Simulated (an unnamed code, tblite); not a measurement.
Removing an electron: Co(GeH3)(CO)4 (C₄H₃CoGeO₄). The state is a singlet with charge 0. Geometry: r2SCAN-D4/def2-SVP. The unnamed code, gas phase; energy differences of separate SCF runs; the oxidised species was run as a doublet alone.

```xyz
13

Co   -0.473    0.438    0.007
Ge    1.297   -1.203   -0.020
H     1.253   -2.041    1.269
H     2.661   -0.499   -0.114
H     1.128   -2.134   -1.231
C    -1.774    1.643    0.028
O    -2.615    2.422    0.041
C     0.372    0.977    1.474
O     0.913    1.333    2.424
C    -1.493   -1.012    0.108
O    -2.160   -1.946    0.173
C     0.223    0.868   -1.569
O     0.667    1.153   -2.590
```

The xTB rows come from tblite.

```csv
level,−HOMO (eV),vertical IE (eV),−LUMO (eV),HOMO–LUMO gap (eV)
GFN1-xTB,12.53,15.01,8.80,3.73
GFN2-xTB,11.04,13.62,7.95,3.09
PBE-D4/def2-SVP,6.34,9.04,2.38,3.96
PBE0-D4/def2-SVP,7.61,8.76,1.22,6.39
```

  Raw xTB energy differences between charge states are shifted by several eV; the methods need an empirical correction for them.

The unnamed code was a development build.
